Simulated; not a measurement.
Geometry (Å), basis def2-TZVPD:
```xyz
2

Al     0.00000     0.00000    -0.11871
H      0.00000     0.00000     1.54323
```

Output of a run of the program:

```
WARN dft: RAYON_NUM_THREADS=1 ignored (pool sized by the plan → 1); use --threads N
Functional definition: CAM-B3LYP
integrals: 0.01 GiB planned
324 factors; their error is unknown
integrals: 0.04 GiB planned
123 factors; integrals over basis functions are off by at most 1.1e-4 eV
mean field: 0.13 GiB planned
mean field evaluation 1: about -6609.6595 eV, gradient 4.9e0 eV
mean field evaluation 2: about -6609.9297 eV, gradient 2.0e0 eV
mean field evaluation 4: about -6609.9852 eV, gradient 2.6e-1 eV
mean field evaluation 8: about -6609.9960 eV, gradient 3.7e-2 eV
mean field evaluation 16: about -6609.9961 eV, gradient 4.4e-5 eV
mean field -6609.99607607 eV, -242.9128753793 hartree, gradient 4.4e-5 eV, S^2 2.006362; 0 other end points of the search recorded, 0 dependent functions left out
reference -6609.99615933 eV, -242.9128784390 hartree; 8, 6 occupied and 44, 46 virtual orbitals, 324 factors
Total energy: -6609.99615933 eV, -242.9128784390 hartree
```

### Question
Write an input that produces this run.

### Answer
The run is triplet AlH (8 and 6 occupied orbitals, S² ≈ 2), an excited state; the molecule's ground state is a closed-shell singlet. Several inputs could match; the one computed here: 
Input:
```yaml
crystal:
  periodic: [false, false, false]
  atoms:
    - {symbol: Al, position_ang: [-0.00000000, -0.00000000, -0.11870982]}
    - {symbol: H, position_ang: [0.00000000, 0.00000000, 1.54322771]}
basis:
  gaussian:
    orbitals: def2-TZVPD
hamiltonian:
  xc: {name: CAM-B3LYP}
magnetization: {spin_polarized: true, initial_magnetization: 2}
```
